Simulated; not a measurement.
Ideal-gas functions of FH$_{4}$NOSi (`N[SiH](O)F`) at 500 K and 1 bar, from a frequency run at PBE0-D4/def2-TZVP.

Molar mass 81.12 g/mol, point group C1 (symmetry number 1), electronic degeneracy 1, moments of inertia 72.514, 77.542, 129.819 u Å². Harmonic wavenumbers (cm⁻¹, unscaled): 192, 257, 297, 359, 387, 406, 763, 793, 825, 851, 913, 938, 992, 1579, 2281, 3617, 3712, 3910.

Use S(trans) = R[1.5 ln M + 2.5 ln T − 1.1517]; rotational temperatures θ = 24.2544 K / I; S(rot) = R[ln(√π/σ · √(T³/θAθBθC)) + 1.5]; for each mode x = 1.438777 ν̃/T, S = R[x/(eˣ − 1) − ln(1 − e⁻ˣ)] and H = RT x/(eˣ − 1); 1 cm⁻¹ = 0.0119627 kJ/mol; R = 8.31446 J/(mol·K).

Task: By hand: the entropy, in J/(mol·K).

Result: Translation 174.4. Rotation: θ = 0.3345, 0.3128, 0.1868 K, giving 111.1. Vibration, mode by mode: 13.35, 11.01, 9.87, 8.40, 7.84, 7.48, 3.27, 3.05, 2.84, 2.68, 2.33, 2.20, 1.94, 0.49, 0.09, 0.00, 0.00, 0.00, in all 76.8. Electronic 0.0. Sum 362.3 J/(mol·K).

Task: By hand: H − E and G − E in kJ/mol, counted from the electronic energy.

Result: Zero-point energy ½ × 23072 × 0.0119627 = 138.0; thermal vibration 22.2; translation, rotation and pV give 4 RT = 16.6. H − E = 176.8 kJ/mol, and G − E = 176.8 − 500 × 362.3/1000 = -4.3 kJ/mol.

Vibration gives 21 % of the entropy. The sum counts one conformer and one mirror image; others add a mixing term.

Wall times of runs on this molecule (8 atoms): PBE0-D4/def2-TZVP relaxation, 38 s; PBE0-D4/def2-TZVP vibrational analysis, 80 s. They ran on 2 threads of AMD EPYC 7R13. The hosts were shared, so the times are rough. The program was a development build.
